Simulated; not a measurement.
Program: an electronic-structure code.

input.yaml

```yaml
crystal:
  periodic: [false, false, false]
  atoms:
    - { symbol: C, position_ang: [-1.574199, -0.457858, 0.484493] }
    - { symbol: C, position_ang: [-0.09516, -0.127285, 0.535574] }
    - { symbol: Ge, position_ang: [1.294154, -1.158748, -0.35327] }
    - { symbol: C, position_ang: [0.526728, 0.609265, -0.659447] }
    - { symbol: Se, position_ang: [1.573071, 2.204943, -0.386937] }
    - { symbol: H, position_ang: [-1.855394, -0.923162, -0.462254] }
    - { symbol: H, position_ang: [-1.847748, -1.146683, 1.285025] }
    - { symbol: H, position_ang: [-2.17823, 0.447569, 0.597806] }
    - { symbol: H, position_ang: [0.220768, 0.274478, 1.494008] }
    - { symbol: H, position_ang: [2.678685, -1.259583, 0.259947] }
    - { symbol: H, position_ang: [0.909159, -2.249802, -1.339526] }
    - { symbol: H, position_ang: [-0.123406, 0.68638, -1.525343] }
    - { symbol: H, position_ang: [0.491971, 3.065486, 0.084725] }
magnetization:
  spin_polarized: true
  initial_magnetization: 1
basis:
  gaussian: { orbitals: def2-SVP }
hamiltonian:
  xc: hf
neb:
  order_check: false
  images: 5
  f_tol: 0.05
  max_iterations: 8
  initial_path: idpp
  final_atoms:
    - { symbol: C, position_ang: [-1.56598754, -0.48975003, 0.47844483] }
    - { symbol: C, position_ang: [-0.08420698, -0.17122664, 0.52479505] }
    - { symbol: Ge, position_ang: [1.27581329, -1.13050473, -0.48239138] }
    - { symbol: C, position_ang: [0.51530041, 0.66205968, -0.61683636] }
    - { symbol: Se, position_ang: [1.58357357, 2.21894129, -0.22987639] }
    - { symbol: H, position_ang: [-1.82680097, -1.24273427, 1.22341314] }
    - { symbol: H, position_ang: [-2.1611404, 0.40564381, 0.68138328] }
    - { symbol: H, position_ang: [-1.87037911, -0.87142972, -0.49796217] }
    - { symbol: H, position_ang: [0.25449568, 0.14547335, 1.50720034] }
    - { symbol: H, position_ang: [2.67376657, -1.29067688, 0.08634794] }
    - { symbol: H, position_ang: [0.85819974, -2.13236859, -1.54691962] }
    - { symbol: H, position_ang: [-0.1547625, 0.81987123, -1.45624035] }
    - { symbol: H, position_ang: [0.52252725, 3.0417015, 0.34344269] }
```

Run as:

```bash
$ dft run input.yaml --threads 2 --pin off --max-ram 3072MiB --backend cpu --events-out ev --progress --plain --runs-dir out
```

Task: What happens when this is run?

Result: The program refused the input.

```
Error: a molecule whose nuclei and cores have a total charge of 92 cannot have a net charge of 0 together with 1 unpaired electrons
```

Run time: the run behind this (13 atoms in its input) lasted 0.04 s of wall time on 2 threads of Intel Xeon Platinum 8259CL (Skylake/Cascade Lake), with a peak memory of 0.053 GiB. The host was shared, so the time is rough. The program was a development build.
